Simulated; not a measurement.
Consider the ligand exchange at the Si–N bond: `N[Si]1(F)CO1` + HCl → `F[Si]1(Cl)CO1` + NH₃.

Program: an electronic-structure code. Geometries: PBE0-D4/def2-TZVP. ΔE: electronic, gas phase. CBS: MP2 limit from def2 TZ/QZ plus the TZ coupled-cluster correction, frozen cores. This one scheme is used for every species. One conformer a species, not always the lowest.

```csv
species,SCS-MP2/def2-QZVPP energy (Eh)
`N[Si]1(F)CO1`,-559.17002
HCl,-460.33756
`F[Si]1(Cl)CO1`,-963.03562
NH₃,-56.47914
```

(1) Work out ΔE.

(2) What do rigid-rotor, harmonic-oscillator terms from PBE0-D4/def2-TZVP frequencies (298.15 K, 1 bar) make of the CCSD(T)/CBS value? (An estimate is asked.)

Largest T1 diagnostic among the species: 0.012.

## Answers

(1) ΔE = (-963.03562) + (-56.47914) − (-559.17002) − (-460.33756) = -0.00718 Eh = -0.20 eV. CCSD(T)/CBS gives -0.19 eV.

(2) The calculation gave: ΔZPE = +0.09 eV, ΔH = -0.11 eV, ΔS = 1 J/(mol·K), ΔG = -0.11 eV.

From BLYP to BHLYP (50 % exact exchange), in def2-TZVPP and without D4, ΔE moves by +0.07 eV. Leaving LDA and LC-ωPBE aside and taking each functional with its dispersion term where it has one, the values, not all of them listed here, spread over 0.13 eV, from revPBE-D4 to CAM-B3LYP-D4. LDA lies +0.10 eV from PBE without D4.

Wall-clock times of runs on species here (2 to 9 atoms): revPBE-D4/def2-TZVPP single point (4 runs), 0.2 to 1.8 s each; PBE0-D4/def2-TZVP vibrational analysis (4 runs), 1.5 to 93 s each. They ran on 2 threads of various AMD EPYC and Intel Xeon processors (where recorded). Some hosts were shared, so the times are rough. The program was a development build.
